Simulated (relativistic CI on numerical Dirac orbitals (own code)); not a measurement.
**Mc92+: sensitivity of the levels to the model**

Base calculation: Dirac-Coulomb-Breit CI, orbitals from a KLI potential per configuration, model QED (radiative potential, 1s self-energy scaled to tabulated hydrogen-like ionisation energies up to Z = 110 and extrapolated), unscaled Slater integrals.

CI space (outside the closed core [Ne]): 3s2.3p6.3d5, 3s2.3p5.3d6, 3s2.3p4.3d7, 3s.3p6.3d6, 3p6.3d7, 3s2.3p6.3d4.4s, 3s.3p5.3d7, 3s2.3p6.3d4.4p, 3s2.3p6.3d4.4d, 3s2.3p5.3d5.4s, 3s2.3p6.3d4.4f, 3s2.3p6.3d3.4s2, 3s2.3p6.3d3.4s.4d, 3s2.3p6.3d4.5s, 3s2.3p6.3d3.4p2, 3p6.3d6.4s. Levels of other configurations are missing.

Variants: (1) QED terms removed; (2) configuration mixing switched off. Shifts of the energy above 3s2.3p6.3d5 2D_5/2, in eV, for the lowest level and the first level of each name with at least 55 % of one term (blank where a level changes its place among those of its configuration and J or its character, or is not in the variant):

| Level | Base | Δ(1) | Δ(2) |
| --- | --- | --- | --- |
| 3s2.3p6.3d5 2D_5/2 | 0.00 | 0.00 | 0.00 |
| 3s2.3p6.3d5 2D_3/2 | 622.79 | -0.98 | +0.75 |
| 3s2.3p6.3d5 2I_13/2 | 1109.84 | -1.98 | -2.86 |
| 3s2.3p6.3d5 4G_9/2 | 1110.33 | -1.98 | -2.22 |
| 3s2.3p6.3d5 4D_1/2 | 1125.95 | -1.97 | -1.28 |
| 3s2.3p6.3d5 4F_5/2 | 1145.56 | -1.97 | -0.75 |
| 3s2.3p6.3d5 2P_3/2 | 1201.00 | -1.96 | +0.15 |
| 3s2.3p5.3d6 4H°_13/2 | 1667.91 | +4.89 | -3.46 |
| 3s2.3p5.3d6 4I°_15/2 | 1678.44 | +4.89 | -3.64 |

At this charge energies of transitions that change n are usually good to better than 1 %, and those within a shell (Δn = 0) to a few per cent.

Ionisation energy from the two ground configurations alone: base 14247.5 eV.

LS names give the leading component of a level, which can be under half, so a name can repeat, a term be missing and a line seem to break the LS rules.

Run times: 3 timed runs behind this needed 0.76 to 0.9 s of wall time each, on one thread (processor not recorded).
